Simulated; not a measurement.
Start from `ClC1CO1` and change one atom or group to get `[GeH3][CH]1CO1`.

PBE0-D4/def2-TZVP geometries, multiplicity 1.

Scalar relativity is left out up to krypton.

```json
{"property": "HOMO energy (PBE/def2-TZVPP) / eV", "`ClC1CO1`": "-6.85"}
{"property": "HOMO energy (PBE0/def2-TZVPP) / eV", "`ClC1CO1`": "-8.35"}
{"property": "LUMO energy (PBE/def2-TZVPP) / eV", "`ClC1CO1`": "-0.27"}
{"property": "LUMO energy (B3LYP/def2-TZVPP) / eV", "`ClC1CO1`": "0.53"}
{"property": "size of the dipole moment (PBE/def2-TZVPP) / D", "`ClC1CO1`": "2.02"}
{"property": "HOMO–LUMO gap (ωB97M-V/def2-TZVPP) / eV", "`ClC1CO1`": "13.49"}
```

(1) Give the same properties after the change, and the shifts. (Best estimate.)

## Answers

(1) The calculation gave: 
| property | `[GeH3][CH]1CO1` | shift |
| --- | --- | --- |
| HOMO energy (PBE/def2-TZVPP) / eV | -6.14 | 0.71 |
| HOMO energy (PBE0/def2-TZVPP) / eV | -7.70 | 0.65 |
| LUMO energy (PBE/def2-TZVPP) / eV | 0.08 | 0.35 |
| LUMO energy (B3LYP/def2-TZVPP) / eV | 0.62 | 0.09 |
| size of the dipole moment (PBE/def2-TZVPP) / D | 1.53 | -0.49 |
| HOMO–LUMO gap (ωB97M-V/def2-TZVPP) / eV | 12.60 | -0.89 |

With PBE0 the HOMO rises by 0.65 eV and the LUMO rises by 0.05 eV, so the gap narrows by about 0.60 eV. PBE moves the HOMO by 0.71 eV and ωB97M-V by 0.61 eV. Dipoles are sizes alone; their direction can turn.

B3LYP here is the variant with VWN-RPA as its local correlation; programs differ in this.

Positive LUMOs are unbound, so they and the gaps depend on the basis.

Wall times of runs on species here (7 to 10 atoms): PBE0-D4/def2-TZVPP single point (2 runs), 1.5 to 1.8 s each; B97M-V/def2-TZVPP single point, 4.5 s; wB97M-V/def2-TZVPP single point (2 runs), 4.8 to 5.5 s each; PBE0-D4/def2-TZVP relaxation (2 runs), 11 to 13 s each; PBE0-D4/def2-TZVP vibrational analysis, 45 s. They ran on 4 threads of Intel Xeon Platinum 8488C (where recorded). Some hosts were shared, so the times are rough. The program was a development build.
